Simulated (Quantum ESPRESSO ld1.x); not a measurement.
The numbers below are computed, except where a source is named.
Species: the protactinium ion Pa2+. Configuration: [Rn] 5f3 (not the ground configuration). Level of theory: scalar-relativistic Kohn-Sham, LDA (Slater exchange, Perdew-Zunger correlation), spin-polarised, spherical densities, point nucleus; open shells are filled with parallel spins first (ld1.x of Quantum ESPRESSO 7.5).

X-ray form factor f0, the Fourier transform of the density (f0(0) = 89):

sin(theta)/lambda (1/angstrom)  f0 (electrons)
0.05                                    87.943
0.1                                     85.052
0.15                                    80.988
0.2                                     76.462
0.25                                    71.992
0.3                                     67.845
0.4                                     60.710
0.5                                     54.780
0.6                                     49.656
0.8                                     41.262
1                                       34.881
1.25                                    28.717
1.5                                     23.831
2                                       17.321

The run behind this took 2.4 s of wall time on one thread (processor not recorded).
